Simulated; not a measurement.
Basis sets compared for Ag(IH)I (C3H4AgIN2). Charge 0, multiplicity 1. Geometry PBE-D4/def2-SVP. The program on 4 threads of Intel Xeon 6975P-C on a shared host; times are rough, and most runs start from earlier orbitals.

Cartesian coordinates in Å:
```
Ag 1.2975 -1.9099 1.3025
C 0.2853 -0.4192 0.2853
C -1.0164 0.6920 -1.2375
C -0.5531 1.6192 -0.3391
I 2.5664 -3.7779 2.5782
N -0.4927 -0.5252 -0.8300
N 0.2276 0.9145 0.5642
H -0.6541 -1.4191 -1.2953
H -1.6629 0.8032 -2.1127
H -0.7155 2.6989 -0.2759
H 0.7179 1.3235 1.3604
```

In the def2 sets Ag, I take a core potential; there is no spin–orbit coupling.

Binding counts from free atoms (Ag doublet, C triplet, I doublet, N quartet, H doublet) in the same basis, without a counterpoise term.

| level | functions | energy (Eh) | HOMO (eV) | LUMO (eV) | binding per atom (eV) | wall time |
| --- | --- | --- | --- | --- | --- | --- |
| PBE-D4/def2-SVP | 147 | -670.5373 | -4.61 | -1.67 | 4.34 | 1 s |
| PBE0-D4/def2-SVP | 147 | -670.5543 | -5.63 | -0.78 | 4.20 | 1.6 s |

Estimate the rows for PBE-D4/def2-TZVP (with forces), PBE0-D4/def2-TZVP.


```
                         level  functions  energy (Eh)  HOMO (eV)  LUMO (eV)  binding per atom (eV)  wall time
PBE-D4/def2-TZVP (with forces)        269    -670.8280      -4.76      -1.79                   4.28      2.1 s
             PBE0-D4/def2-TZVP        269    -670.8406      -5.76      -0.87                   4.14      3.6 s
```
